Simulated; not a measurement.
Program: an electronic-structure code.

Input file:

```yaml
crystal:
  lattice:
    - [7.67918, 0.0, 0.0]
    - [3.83959, 6.650365, 0.0]
    - [0.0, 0.0, 18.418765]
  atoms:
    - { symbol: H, position: [0.1666667, 0.1666667, 0.0542925] }
    - { symbol: H, position: [0.6666667, 0.1666667, 0.0542925] }
    - { symbol: H, position: [0.1666667, 0.6666667, 0.0542925] }
    - { symbol: H, position: [0.6666667, 0.6666667, 0.0542925] }
    - { symbol: Si, position: [0.1666667, 0.1666667, 0.1357311] }
    - { symbol: Si, position: [0.6666667, 0.1666667, 0.1357311] }
    - { symbol: Si, position: [0.1666667, 0.6666667, 0.1357311] }
    - { symbol: Si, position: [0.6666667, 0.6666667, 0.1357311] }
    - { symbol: Si, position: [-0.1666667, 0.3333333, 0.178283] }
    - { symbol: Si, position: [0.3333333, 0.3333333, 0.178283] }
    - { symbol: Si, position: [-0.1666667, 0.8333333, 0.178283] }
    - { symbol: Si, position: [0.3333333, 0.8333333, 0.178283] }
    - { symbol: Si, position: [-0.1666667, 0.3333333, 0.3059386] }
    - { symbol: Si, position: [0.3333333, 0.3333333, 0.3059386] }
    - { symbol: Si, position: [-0.1666667, 0.8333333, 0.3059386] }
    - { symbol: Si, position: [0.3333333, 0.8333333, 0.3059386] }
    - { symbol: Si, position: [0.0, 0.0, 0.3484905] }
    - { symbol: Si, position: [0.5, 0.0, 0.3484905] }
    - { symbol: Si, position: [0.0, 0.5, 0.3484905] }
    - { symbol: Si, position: [0.5, 0.5, 0.3484905] }
    - { symbol: C, position: [0.8538589, 0.8018254, 0.5327976] }
    - { symbol: F, position: [0.7386748, 0.7678148, 0.5751457] }
    - { symbol: F, position: [0.9690431, 0.835836, 0.5751457] }
basis:
  ecutwfc: 420.0
kpoints:
  mp_grid: { grid: [2, 2, 1] }
hamiltonian:
  xc: lda
  pseudopotentials: { kind: paw, paw: { folder: soft_1 } }
scf:
  occupations: { method: fermi_dirac, width: 0.05 }
  lower_state_search: "off"
  max_iter: 86
md:
  timestep: 0.5
  n_steps: 25
  ensemble: nve
  initial_velocities: zero
  seed: 755905
  initial_site_velocities:
    - { site: 20, velocity: [0.002125, 0.0, -0.005837] }
    - { site: 21, velocity: [0.002125, 0.0, -0.005837] }
    - { site: 22, velocity: [0.002125, 0.0, -0.005837] }
  constraints: [{ sites: [0, 1, 2, 3, 4, 5, 6, 7] }]
  temperature_schedule: [{ n_steps: 10, end_temperature: 100.0 }]
```

Command:

```bash
$ dft run input.yaml --threads 1 --pin off --max-ram 3072MiB --backend cpu --events-out ev --progress --plain --runs-dir out
```

Q: What happens when this is run?

A: The input was rejected before any iteration.

```
Error: invalid value for `md.temperature_schedule`: only applies to ensemble: nvt_langevin, nvt_nose_hoover or npt_langevin, whose set-point it moves — drop it or switch ensemble
```

Time and hardware: the LDA dynamics run behind this (23 atoms in its input) lasted 0.13 s of wall time on one thread of Arm Neoverse V1, with a peak memory of 0.088 GiB. The host was shared, so the time is rough. The program was a development build.
